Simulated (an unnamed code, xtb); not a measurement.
Species: B2, charge 0, multiplicity 3. SMILES: [B][B]

Atoms: B1, B2. Bonds: B1-B2.

Optimised bond lengths (Å) and angles (degrees) at several levels: GFN-FF with xtb; SVWN5/def2-TZVP with the unnamed code; PBE/def2-TZVP with the unnamed code; B3LYP-D3(BJ)/def2-TZVP with the unnamed code; wB97X-V/def2-TZVP with the unnamed code.

The four DFT lengths belong to unrestricted, broken-symmetry solutions, not to the symmetric ³Σg⁻ determinant: the two atoms carry slightly unequal charges, and ⟨S²⟩ is 2.31 (SVWN5), 2.52 (PBE), 2.61 (B3LYP-D3(BJ)) and 2.70 (wB97X-V), against 2 for a pure triplet.

| coordinate | GFN-FF | SVWN5/def2-TZVP | PBE/def2-TZVP | B3LYP-D3(BJ)/def2-TZVP | wB97X-V/def2-TZVP |
|---|---|---|---|---|---|
| B1-B2 | 1.544 | 1.588 | 1.586 | 1.568 | 1.562 |
